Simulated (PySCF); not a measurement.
Ground-state electric properties of a mixed set of molecules.

All values: CAM-B3LYP/def2-SVPD (PySCF) at PBE0-D3(BJ)/def2-SVP geometries, gas phase, one conformer each. Core orbitals are frozen in the response; Δα² is half the sum of the squared differences of the principal polarisabilities. Atoms past krypton carry effective core potentials.

Question: Rank by polarisability anisotropy Δα, highest first.
A. Os(C5H4Me)(CO)2(SiH3), `C[c-]12->[Os+]345([SiH3])(<-[C-]#[O+])(<-[C-]#[O+])<-[cH]([cH]->3[cH]->41)[cH]->52`
B. `[CH2:1]=[N:2][C@:3]([CH3:4])([CH2:5][CH3:6])[CH2:7][F:8]` with C1–N2–C3–C4 152°, N2–C3–C5–C6 63°, N2–C3–C7–F8 69°
C. `[O:1]=[C:2]([F:3])[c:4]1[cH:5][c:6]2[cH:7][cH:8][cH:9][cH:10][c:11]2[o:12]1` with O1–C2–C4–C5 -179°
D. Si(SMe)Me3, `CS[Si](C)(C)C`

Answer: C (14.48 Å³), A (4.38 Å³), D (2.33 Å³), B (2.03 Å³).

Question: Rank by mean static polarisability, lowest first.
A. `CS[Si](C)(C)C`
B. `c12ccccc2oc(C(=O)F)c1`
C. `C=N[C@](C)(CC)CF`
D. `C[c-]12->[Os+]345([SiH3])(<-[C-]#[O+])(<-[C-]#[O+])<-[cH]([cH]->3[cH]->41)[cH]->52`

Answer: C (12.00 Å³), A (14.38 Å³), B (16.93 Å³), D (23.07 Å³).

Question: Rank by HOMO–LUMO gap, highest first.
A. `O=C(F)c1cc2ccccc2o1`
B. `C([C@@](C)(CC)N=C)F`
C. `CS[Si](C)(C)C`
D. `C[c-]12->[Os+]345([SiH3])(<-[C-]#[O+])(<-[C-]#[O+])<-[cH]([cH]->3[cH]->41)[cH]->52`

Answer: B (9.33 eV), C (8.89 eV), D (8.13 eV), A (7.13 eV).

All values together:

| SMILES | formula | μ (D) | HOMO (eV) | LUMO (eV) | α (Å³) | Δα (Å³) | electrons | α per electron (Å³) |
| --- | --- | --- | --- | --- | --- | --- | --- | --- |
| C=N[C@](C)(CC)CF | C6H12FN | 1.47 | -8.59 | 0.74 | 12.00 | 2.03 | 64 | 0.188 |
| C[c-]12->[Os+]345([SiH3])(<-[C-]#[O+])(<-[C-]#[O+])<-[cH]([cH]->3[cH]->41)[cH]->52 | C8H10O2OsSi | 5.14 | -7.90 | 0.23 | 23.07 | 4.38 | 164 | 0.141 |
| O=C(F)c1cc2ccccc2o1 | C9H5FO2 | 4.65 | -8.41 | -1.28 | 16.93 | 14.48 | 84 | 0.202 |
| CS[Si](C)(C)C | C4H12SSi | 1.83 | -7.85 | 1.05 | 14.38 | 2.33 | 66 | 0.218 |

Conformers: `[CH2:1]=[N:2][C@:3]([CH3:4])([CH2:5][CH3:6])[CH2:7][F:8]` with C1–N2–C3–C4 152°, N2–C3–C5–C6 63°, N2–C3–C7–F8 69°; `C[c-]12->[Os+]345([SiH3])(<-[C-]#[O+])(<-[C-]#[O+])<-[cH]([cH]->3[cH]->41)[cH]->52` (singlet state); `[O:1]=[C:2]([F:3])[c:4]1[cH:5][c:6]2[cH:7][cH:8][cH:9][cH:10][c:11]2[o:12]1` with O1–C2–C4–C5 -179°.

Run times: 4 timed runs behind this (TDDFT CAM-B3LYP/def2-SVPD; inputs of 17 to 22 atoms) took 1.9 to 3.2 min of wall time each, on 1 to 2 threads of various AMD EPYC and Arm Neoverse processors (where recorded). Some hosts were shared, so the times are rough.
